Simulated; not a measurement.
Values are calculated unless marked as measured or tabulated.
All-electron atom: No II in [Rn] 5f14 7s1.

Code: a radial shooting solver on a logarithmic mesh with Libxc functionals. Model: scalar-relativistic Kohn-Sham, PBE, spin-polarised, spherical densities, finite nucleus; open shells are filled with parallel spins first (spin-orbit coupling, left out, can overturn this in heavy ions); Fermi nuclear charge, rms radius 5.9 fm (estimated from 0.836 A^(1/3) + 0.57 fm); hard spherical wall at 2 bohr.

Energy parts (hartree):
| part | energy |
|---|---|
| total | -36525.6643 |
| kinetic | 45224.7776 |
| electron-nucleus | -94775.4141 |
| Hartree | 13600.9028 |
| exchange-correlation | -575.9305 |

Orbitals (lengths in bohr, moments of r in powers of bohr; <r^-3> diverges for s and p1/2; r(max) is where P^2 peaks):
orbital,occ.,eigenvalue (hartree),<r^-3>,r(max),<r^4>
1s up,1,-5507.835,-,0.006634,1.106e-07
1s down,1,-5507.830,-,0.006634,1.106e-07
2s up,1,-1071.322,-,0.04084,0.00001432
2s down,1,-1071.319,-,0.04084,0.00001432
2p up,3,-852.4262,74710,0.03613,0.00001473
2p down,3,-852.4232,74710,0.03613,0.00001473
3s up,1,-277.3808,-,0.1166,0.0005039
3s down,1,-277.3778,-,0.1166,0.0005039
3p up,3,-217.9999,18890,0.1221,0.0006590
3p down,3,-217.9968,18890,0.1221,0.0006590
3d up,5,-174.4994,1885,0.1004,0.0005180
3d down,5,-174.4964,1885,0.1004,0.0005180
4s up,1,-73.09487,-,0.2585,0.009699
4s down,1,-73.09029,-,0.2585,0.009698
4p up,3,-53.79888,5233,0.2816,0.01435
4p down,3,-53.79379,5233,0.2816,0.01435
4d up,5,-37.22588,485.2,0.2841,0.01760
4d down,5,-37.22031,485.2,0.2841,0.01759
4f up,7,-20.66982,112.3,0.2423,0.01756
4f down,7,-20.66445,112.3,0.2423,0.01756
5s up,1,-15.41958,-,0.5246,0.1579
5s down,1,-15.41199,-,0.5247,0.1578
5p up,3,-9.25550,1347,0.5906,0.2790
5p down,3,-9.24744,1347,0.5905,0.2787
5d up,5,-3.62544,102.5,0.6603,0.5465
5d down,5,-3.61499,102.6,0.6600,0.5454
5f up,7,1.46556,13.81,0.8083,1.440
5f down,7,1.48046,13.85,0.8072,1.432
6s up,1,-0.81862,-,1.108,2.358
6s down,1,-0.80055,-,1.108,2.350
6p up,3,0.94575,346.6,1.267,3.126
6p down,3,0.96704,347.6,1.265,3.113
6d up,0,3.08454,41.32,1.396,3.724
6d down,0,3.11139,41.49,1.393,3.709
6f up,0,5.97877,15.09,1.507,3.706
6f down,0,6.01044,15.13,1.505,3.699
7s up,1,5.88198,-,1.582,4.108
7s down,0,5.92425,-,1.582,4.111
7p up,0,8.17074,601.6,1.629,4.022
7p down,0,8.20847,599.3,1.629,4.034

The highest occupied level is 7s up at 160.06 eV. The configuration is held as typed, so some empty levels lie below it. The electron density at the nucleus is 1.637e+07 e/bohr^3 (large components only). Spin moment in Bohr magnetons: 1. The density falls to 0.001 e/bohr^3 at r = 1.97 bohr. Summed over all electrons, <r^2> = 40.97 bohr^2, which gives a Langevin (diamagnetic) susceptibility term of -32.5 x 10^-6 cm^3/mol. The spin density at the nucleus is 6341 e/bohr^3 (1s 19, 2s 6, 3s 2, 4s -0, 5s 4, 6s -6, 7s 6316). The pressure on the wall is 23700 GPa.

Cost: the run behind this took 0.33 s (wall time) on one thread (processor not recorded).
